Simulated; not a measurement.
These are the eigenvalues of the occupied orbitals of an atom or ion with whole-number occupations (eV). All-electron calculation, Dirac Kohn-Sham, PBE, spin-unpolarised, spherical densities, finite nucleus; Fermi nuclear charge, rms radius of each element as measured or else 0.836 A^(1/3) + 0.57 fm. Program: a radial shooting solver on a logarithmic mesh with Libxc functionals.

1s1/2: -142184.7
2s1/2: -27473.96
2p1/2: -26613.91
2p3/2: -20767.88
3s1/2: -7149.645
3p1/2: -6746.594
3p3/2: -5370.479
3d3/2: -4734.956
3d5/2: -4470.534
4s1/2: -1940.850
4p1/2: -1752.500
4p3/2: -1378.911
4d3/2: -1081.199
4d5/2: -1014.863
4f5/2: -622.6125
4f7/2: -604.1860
5s1/2: -482.0901
5p1/2: -404.0622
5p3/2: -307.1664
5d3/2: -192.6446
5d5/2: -178.2298
6s1/2: -104.4101
6p1/2: -80.2349
6p3/2: -63.5033
5f5/2: -52.1656
5f7/2: -49.9692

Which element is it, and in what charge state? The configuration may be excited. Open shells, if any, fill j = l - 1/2 first.

Answer. Z = 100, fermium, charge +4: Fm4+ in [Rn] 5f10. The list shows which subshells hold electrons but not how many an open one holds; the 1s level, -5225.2 hartree, gives Z - s = 102.2 by -(Z - s)^2/2, which with screening and relativity narrows Z to a few neighbours, and the depths of the outer levels then fix element, charge and occupations together.

Time and hardware: the calculation behind this took 0.25 s of wall time on one thread (processor not recorded).
